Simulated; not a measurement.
Cu(NCMe)(SH) (C₂H₄CuNS). Charge 0, multiplicity 1. Geometry PBE0-D4/def2-SVP, basis def2-TZVP.

```xyz
9

C    -0.427   -0.649   -0.377
C    -1.019   -1.728   -1.137
Cu    0.763    1.604    1.237
N     0.044    0.214    0.231
S     1.546    3.203    2.428
H    -1.992   -2.000   -0.702
H    -0.362   -2.609   -1.119
H    -1.171   -1.416   -2.181
H     2.618    3.380    1.620
```

```json
{"run": "A", "HOMO (eV)": "-5.35", "LUMO (eV)": "-0.87"}
{"run": "B", "HOMO (eV)": "-4.51", "LUMO (eV)": "-1.60"}
{"run": "C", "HOMO (eV)": "-4.35", "LUMO (eV)": "-1.80"}
{"run": "D", "HOMO (eV)": "-4.89", "LUMO (eV)": "-1.26"}
{"run": "E", "HOMO (eV)": "-7.72", "LUMO (eV)": "2.00"}
{"run": "F", "HOMO (eV)": "-4.51", "LUMO (eV)": "-1.52"}
```

The runs used B97M-V, HF, PBE, PBE0, r2SCAN, r2SCANh. Estimate which is which.

A PBE0 (25 % exact exchange); B r2SCAN (0 % exact exchange); C PBE (0 % exact exchange); D r2SCANh (10 % exact exchange); E HF (100 % exact exchange); F B97M-V (0 % exact exchange). Exact exchange lowers occupied and raises empty levels; among semilocal functionals meta-GGAs tend to open the gap a little, and such runs are hard to tell apart. The gap grows from 2.55 eV (PBE) to 9.72 eV (HF).

Time and hardware: 6 timed runs behind this (inputs of 9 atoms) took 1.2 to 4.3 s of wall time each (median 2 s), on 2 threads of AMD EPYC 9R45. Among them: PBE0-D4/def2-TZVP single point, 1.9 s; B97M-V/def2-TZVP single point, 4.3 s. The times give a sense of scale, and aren't a controlled comparison. The hosts were shared with other jobs. The program was a development build.
